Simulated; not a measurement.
Sg IV, 103 electrons, occupied as [Rn] 5f14 6d3. Calculated with a radial shooting solver on a logarithmic mesh with Libxc functionals: Dirac Kohn-Sham, BLYP, spin-unpolarised, spherical densities, finite nucleus; open shells are shared between the two j in proportion to 2j + 1; Fermi nuclear charge, rms radius 5.97 fm (estimated from 0.836 A^(1/3) + 0.57 fm).

X-ray form factor f0, the Fourier transform of the density (f0(0) = 103):

| sin(theta)/lambda (1/angstrom) | f0 (electrons) |
|---|---|
| 0.05 | 102.060 |
| 0.1 | 99.427 |
| 0.15 | 95.560 |
| 0.2 | 90.987 |
| 0.25 | 86.148 |
| 0.3 | 81.340 |
| 0.4 | 72.437 |
| 0.5 | 64.833 |
| 0.6 | 58.502 |
| 0.8 | 48.828 |
| 1 | 41.892 |
| 1.25 | 35.515 |
| 1.5 | 30.526 |
| 2 | 22.699 |

The calculation behind this took 0.23 s of wall time on one thread (processor not recorded).
